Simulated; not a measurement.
CH6GeOSi can be A, `[CH3][Ge][O][SiH3]`, or B, `[OH][GeH]1[CH2][SiH2]1`.

Gas-phase electronic energies from the program, PBE0-D4/def2-TZVP geometries. CBS: MP2 limit from def2 TZ/QZ plus the TZ coupled-cluster correction, frozen cores. Functionals use def2-TZVPP. B3LYP here is the variant with VWN-RPA as its local correlation; programs differ in this. For Ge outer-core shells are correlated without core-valence functions, which leaves a few kJ/mol of doubt a bond. Scalar relativity is left out up to krypton. One conformer a species, not always the lowest.

Q: Which is lower in electronic energy at CCSD(T)/CBS, and by how much? (Estimate.)

A: the program gave: A, by 174.1 kJ/mol.

Q: Give E(B) − E(A) in kJ/mol with HF/def2-TZVPP, CCSD/def2-TZVPP, B3LYP, B2PLYP, r2SCAN-D4, ωB97M-V, CCSD(T)/def2-TZVPP. (Estimate.)

A: Computed: HF/def2-TZVPP 217.3, CCSD/def2-TZVPP 175.7, B3LYP 194.6, B2PLYP 186.4, r2SCAN-D4 158.4, ωB97M-V 181.7, CCSD(T)/def2-TZVPP 168.8. None reverses the order clearly.

Largest T1 diagnostic: 0.013.

In def2-TZVPP, CCSD(T) changes the Hartree–Fock value by −48.5 kJ/mol (the triples alone add −7.0 kJ/mol) and MP2 changes it by −52.2 kJ/mol.

Wall times of runs on species here (10 atoms): PBE0-D4/def2-TZVPP single point (2 runs), 2.3 to 6.5 s each on 2 to 4 threads; PBE0-D4/def2-TZVP vibrational analysis, 7.9 min on 2 threads. The processor was Intel Xeon 6975P-C (where recorded). Some hosts were shared with other jobs. The program was a development build.
